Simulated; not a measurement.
Results of a calculation; reference values are marked as such.
Task: Orbital eigenvalues (eV) of neutral hassium, [Rn] 5f14 6d6 7s2, of relativity; Dirac values are averaged over j with weights 2j + 1. Spin-unpolarised spherical Kohn-Sham, PBEsol, point nucleus unless stated (finite: rms radius 5.9666 fm), a radial shooting solver on a logarithmic mesh with Libxc functionals. A level marked "c x" has the speed of light scaled by that factor and shares open shells by 2j + 1; other Dirac levels either fill j = l - 1/2 first or share by 2j + 1.

shell  non-rel.
4s      -1836.7
4p      -1667.2
4d      -1348.5
4f      -900.03
5s      -428.68
5p      -356.07
5d      -224.85
6s      -63.915
5f      -60.461
6p      -41.505
6d      -8.3526
7s      -4.5994

Give the values at the level "Dirac, c x 1.5".

Result: 
shell  Dirac, c x 1.5  change of magnitude (%)
4s            -2083.1                   +13.42
4p            -1766.0                    +5.93
4d            -1346.6                    -0.14
4f            -869.80                    -3.36
5s            -497.78                   +16.12
5p            -381.12                    +7.04
5d            -222.05                    -1.25
6s            -76.562                   +19.79
5f            -52.755                   -12.75
6p            -44.448                    +7.09
6d            -7.0226                   -15.92
7s            -5.4542                   +18.59

Of two timed runs behind this, the shorter took 0.1 s of wall time and the longer 0.2 s, on one thread (processor not recorded).
